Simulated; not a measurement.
Reaction (hydrogenolysis of a C–C bond): `C/[C]([GeH3])=C\F` + H₂ → `F/C=[CH]/[GeH3]` + CH₄

Isolated molecules relaxed with PBE0-D4/def2-TZVP; ΔE leaves out vibrations. CCSD(T)/CBS adds triple-zeta CCSD(T) − MP2 to the extrapolated MP2 energy (def2 sets, frozen cores). This one scheme is used for every species. Double bonds are as drawn, so ΔE can hold a change between cis and trans. For Ge outer-core shells are correlated without core-valence functions, which leaves a few kJ/mol of doubt a bond. Scalar relativity is left out up to krypton.

| species | HF/CBS(def2) energy (Eh) |
| --- | --- |
| `C/[C]([GeH3])=C\F` | -2292.59772 |
| H₂ | -1.13356 |
| `F/C=[CH]/[GeH3]` | -2253.54624 |
| CH₄ | -40.21695 |

(1) Work out ΔE.

Largest T1 diagnostic among the species: 0.012.

Results:

(1) ΔE = (-2253.54624) + (-40.21695) − (-2292.59772) − (-1.13356) = -0.03191 Eh = -83.8 kJ/mol. CCSD(T)/CBS gives -58.7 kJ/mol.

The D4 term adds +10.4 kJ/mol with B3LYP and +5.7 kJ/mol with PBE0; it sums over pairs of atoms, weighted by their polarisabilities, and B3LYP, whose exchange is more repulsive, gets the larger term. In def2-TZVPP, CCSD(T) changes the Hartree–Fock value by +23.2 kJ/mol (the triples alone add +4.5 kJ/mol) and MP2 changes it by +28.1 kJ/mol.

B3LYP here is the variant with VWN-RPA as its local correlation; programs differ in this.

Wall-clock times of runs on species here (2 to 12 atoms): PBE0-D4/def2-TZVP vibrational analysis (2 runs), 0.15 to 1.7 s each on 2 threads; CCSD(T)/def2-TZVPP single point (4 runs), 0.1 s to 6.5 min each on 2 to 4 threads. They ran on Arm Neoverse V1 or Arm Neoverse V2 (where recorded). Some hosts were shared, and the program was a development build.
